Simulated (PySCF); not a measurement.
cis-Sn(NCMe)2Cl4, C4H6Cl4N2Sn.
Cartesian coordinates in Å at the PBE0-D3(BJ)/def2-SVP level; atoms count from 1:
```
atom  x, y, z in Å
Sn1   -1.4901    0.0413   -1.4832
N2    -1.2618    0.0256    0.9542
C3    -1.4357    0.0076    2.0929
C4    -1.6605   -0.0143    3.5224
H5    -2.7404   -0.0707    3.7219
H6    -1.2576    0.9004    3.9798
H7    -1.1663   -0.8895    3.9672
Cl8   -1.1762    0.0594   -3.8210
N9     0.9479    0.0454   -1.2797
C10    2.0874    0.0058   -1.4440
C11    3.5183   -0.0427   -1.6550
H12    3.7284   -0.0697   -2.7339
H13    3.9366   -0.9443   -1.1856
H14    3.9930    0.8477   -1.2190
Cl15  -3.8240    0.0164   -1.1396
Cl16  -1.1297    2.3488   -1.0950
Cl17  -1.0977   -2.2677   -1.1222
```

Computed, not measured: PySCF, TDDFT PBE0/def2-SVPD, vertical, gas phase, core orbitals frozen in the response, def2 core potentials past Kr. Spin–orbit coupling is left out.

Ground-to-excited transition dipoles (e·a0, same axes as the geometry; the sign carries no meaning), for the states with f of 0.002 or more among the lowest 10:

| state | E (hartree) | μx | μy | μz |
| --- | --- | --- | --- | --- |
| S2 | 0.1623 | -0.009 | 0.288 | 0.003 |
| S4 | 0.1725 | -0.242 | -0.001 | -0.240 |
| S5 | 0.1750 | -0.410 | -0.007 | 0.416 |
| S6 | 0.1824 | 0.354 | -0.001 | 0.350 |
| S7 | 0.1864 | 0.001 | 0.525 | 0.003 |
| S9 | 0.2217 | -0.340 | -0.001 | -0.332 |
| S10 | 0.2385 | 0.172 | 0.002 | -0.175 |

(1) Work out the oscillator strengths.

(2) What angle do the transition dipoles of S5 and S6 make?

(3) What peak molar absorption coefficient would the strongest computed level give as a lone Gaussian band 0.5 eV wide at half height?

## Answers

(1) f = (2/3) ΔE |μ|² with ΔE in hartree (27.2114 eV).

| state | \|μ\|² (au) | \|μ\| (D) | f |
| --- | --- | --- | --- |
| S2 | 0.083 | 0.73 | 0.009 |
| S4 | 0.116 | 0.87 | 0.013 |
| S5 | 0.341 | 1.48 | 0.040 |
| S6 | 0.248 | 1.26 | 0.030 |
| S7 | 0.276 | 1.34 | 0.034 |
| S9 | 0.226 | 1.21 | 0.033 |
| S10 | 0.060 | 0.62 | 0.010 |

(2) |cos θ| = |μa·μb| / (|μa| |μb|) = 0.00, so θ ≈ 90° (taken between 0 and 90°, since the signs are arbitrary).

(3) ε(max) = 2.175×10⁸ f / FWHM, with the width in cm⁻¹. S5: 2.175×10⁸ × 0.0398 / 4033 ≈ 2100 L mol⁻¹ cm⁻¹.

Run time: the TDDFT PBE0/def2-SVPD run behind this (17 atoms in its input) took 5.2 min of wall time on one thread of Arm Neoverse N1, with a peak memory of 1.5 GiB. The host was shared, so the time is rough.
